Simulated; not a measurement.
Species: Zr V. Configuration: [Ar] 3d9 4s2 4p6 5p1 (not the ground configuration). All-electron calculation, scalar-relativistic Kohn-Sham, PBE, spin-polarised, spherical densities, point nucleus; open shells are filled with parallel spins first (spin-orbit coupling, left out, can overturn this in heavy ions). Program: a radial shooting solver on a logarithmic mesh with Libxc functionals.

Radial electron density D(r) = 4 pi r^2 rho(r):

| r (bohr) | D(r) (e/bohr) | spin D(r) |
|---|---|---|
| 0.001663 | 1.757 | -0.00000965 |
| 0.002218 | 2.915 | -0.0000157 |
| 0.002935 | 4.701 | -0.0000245 |
| 0.003883 | 7.444 | -0.0000365 |
| 0.005138 | 11.50 | -0.0000499 |
| 0.006853 | 17.40 | -0.0000566 |
| 0.009067 | 24.91 | -0.0000299 |
| 0.012 | 33.71 | 0.0000990 |
| 0.01587 | 42.43 | 0.000496 |
| 0.02117 | 48.85 | 0.00158 |
| 0.02801 | 50.21 | 0.00410 |
| 0.03706 | 46.70 | 0.00970 |
| 0.04943 | 42.63 | 0.0225 |
| 0.06541 | 45.16 | 0.0511 |
| 0.08654 | 55.09 | 0.121 |
| 0.1145 | 61.71 | 0.295 |
| 0.1527 | 53.27 | 0.694 |
| 0.2021 | 38.89 | 1.37 |
| 0.2674 | 37.85 | 2.12 |
| 0.3538 | 44.58 | 2.41 |
| 0.4718 | 36.25 | 1.84 |
| 0.6243 | 18.38 | 0.958 |
| 0.826 | 10.35 | 0.434 |
| 1.093 | 9.487 | 0.168 |
| 1.458 | 5.732 | -0.0115 |
| 1.929 | 1.864 | 0.174 |
| 2.552 | 0.6928 | 0.479 |
| 3.404 | 0.3686 | 0.360 |
| 4.504 | 0.08979 | 0.0897 |
| 5.959 | 0.006522 | 0.00652 |

D(r) has 3 maxima, at r = 0.0261, 0.115, 0.365 bohr, and minima at 0.0527, 0.235 bohr, inside which lie 2.04, 11.02 electrons.

Cost: the run behind this took 0.22 s of wall time on one thread (processor not recorded).
